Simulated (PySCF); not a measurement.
Compound: C4H9B.
Z-matrix (Å and degrees, PBE0-D3(BJ)/def2-TZVP geometry), rows numbered from 1:
```
C 
C   1  1.3346
B   2  1.5584  1  124.19
C   3  1.5671  2  122.19  1     3.82
C   3  1.5681  2  118.49  1  -175.93
H   1  1.0866  2  122.39  3  -179.85
H   1  1.0861  2  121.59  3     0.27
H   2  1.0907  1  116.85  3   179.78
H   4  1.0912  3  116.50  2   -14.10
H   4  1.0946  3  111.59  2  -139.82
H   4  1.0991  3  107.06  2   105.75
H   5  1.0935  3  113.69  2   -33.81
H   5  1.1010  3  106.46  2    81.97
H   5  1.0924  3  114.66  2  -160.71
```

Level of theory: PBE0-D3(BJ)/def2-TZVP geometry optimisation, gas phase in PySCF.

Masses are those of the commonest isotopes; rigid-rotor values at the optimised geometry. 

Question: Give the principal moments of inertia and the rotational constants in cm⁻¹.

Answer: Ia = 69.04, Ib = 141.23, Ic = 204.09 u·Å²; 505379 MHz·u·Å²/I gives 7320, 3578 and 2476 MHz, that is A = 0.24416, B = 0.11936, C = 0.08260 cm⁻¹.

Question: Classify the top.

Answer: An asymmetric top: κ = (2 × 3578 − 7320 − 2476)/(7320 − 2476) ≈ -0.54.

Question: Is it planar, by Δ = Ic − Ia − Ib?

Answer: Not planar: Δ = Ic − Ia − Ib = -6.19 u·Å². For a rigid frame Δ = −2 Σ m c², so Σ m c² = 3.09 u·Å² lies off the ab plane: 3.07 from hydrogen and 0.02 from heavier atoms. The atom farthest from that plane is 1.06 Å away.

Question: Where do the levels up to J = 3 lie, in cm⁻¹?

Answer: Above 0(0,0):
J = 1: 1(0,1) 0.2020, 1(1,1) 0.3268, 1(1,0) 0.3635
J = 2: 2(0,2) 0.5989, 2(1,2) 0.6939, 2(1,1) 0.8042, 2(2,1) 1.1786, 2(2,0) 1.1856
J = 3: 3(0,3) 1.1783, 3(1,3) 1.2406, 3(1,2) 1.4604, 3(2,2) 1.7845, 3(2,1) 1.8179, 3(3,1) 2.5044, 3(3,0) 2.5053

Question: Predict some low-J microwave lines.

Answer: The dipole components are |μa| = 0.36 D, |μb| = 0.02 D, |μc| = 0.03 D. Intensities carry the squares of the components, which stand as 1.00 : 0.00 : 0.01 (a : b : c). Some lines, for components of 0.1 D or more:

| type | branch | J(Ka,Kc) | MHz | lower level (cm⁻¹) |
| --- | --- | --- | --- | --- |
| a | Q | 1(1,0) ← 1(1,1) | 1102 | 0.327 |
| a | Q | 2(1,1) ← 2(1,2) | 3306 | 0.694 |
| a | R | 1(0,1) ← 0(0,0) | 6055 | 0.000 |
| a | R | 2(1,2) ← 1(1,1) | 11007 | 0.327 |
| a | R | 2(0,2) ← 1(0,1) | 11900 | 0.202 |
| a | R | 2(1,1) ← 1(1,0) | 13211 | 0.364 |

No frequency check. These are rigid-rotor constants of the computed structure; measured ground-state constants (B0) also hold zero-point vibration. A rigid rotor knows nothing of internal rotation, which can split or shift real lines. Quadrupole hyperfine structure (11B) is left out.

Hardware: one thread, AMD EPYC 9R45 (x86_64), on a shared host. Cost: 60 s, 0.86 GiB resident at most. That covers the optimisation of the geometry.
